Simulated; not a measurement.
One change: `C/N=C\[SiH3]` becomes `C/N=C\[SiH2]S`.

PBE0-D4/def2-TZVP geometries, multiplicity 1. Each molecule was computed in one conformer, which needn't be the lowest.

```json
{"property": "LUMO energy (PBE0/def2-TZVPP) / eV", "`C/N=C\\[SiH3]`": "-1.03"}
{"property": "LUMO energy (ωB97M-V/def2-TZVPP) / eV", "`C/N=C\\[SiH3]`": "1.09"}
{"property": "LUMO energy (PBE/def2-TZVPP) / eV", "`C/N=C\\[SiH3]`": "-2.06"}
{"property": "HOMO energy (ωB97M-V/def2-TZVPP) / eV", "`C/N=C\\[SiH3]`": "-9.28"}
{"property": "HOMO energy (PBE0/def2-TZVPP) / eV", "`C/N=C\\[SiH3]`": "-6.98"}
{"property": "HOMO–LUMO gap (PBE0/def2-TZVPP) / eV", "`C/N=C\\[SiH3]`": "5.96"}
```

Task: Give the same properties after the change, and the shifts. (Estimate.)

Result: The calculation gave: 
```
                             property  `C/N=C\[SiH2]S`  shift
   LUMO energy (PBE0/def2-TZVPP) / eV            -1.35  -0.32
LUMO energy (ωB97M-V/def2-TZVPP) / eV             0.69  -0.40
    LUMO energy (PBE/def2-TZVPP) / eV            -2.33  -0.27
HOMO energy (ωB97M-V/def2-TZVPP) / eV            -9.10   0.18
   HOMO energy (PBE0/def2-TZVPP) / eV            -6.86   0.12
 HOMO–LUMO gap (PBE0/def2-TZVPP) / eV             5.51  -0.45
```

With PBE0 the HOMO rises by 0.12 eV and the LUMO falls by 0.32 eV, so the gap narrows by about 0.44 eV. PBE moves the HOMO by 0.08 eV and ωB97M-V by 0.18 eV.

Positive LUMOs are unbound, so they and the gaps depend on the basis.

Wall times of runs on species here (11 to 12 atoms): PBE0-D4/def2-TZVPP single point (2 runs), 3.8 to 3.9 s each on 2 to 4 threads; B97M-V/def2-TZVPP single point, 15 s on 2 threads; PBE0-D4/def2-TZVP relaxation (2 runs), 24 to 40 s each on 2 to 4 threads; PBE0-D4/def2-TZVP vibrational analysis, 3.1 min on 2 threads. They ran on Arm Neoverse V1 or Intel Xeon Platinum 8259CL. The hosts were shared, and the program was a development build.
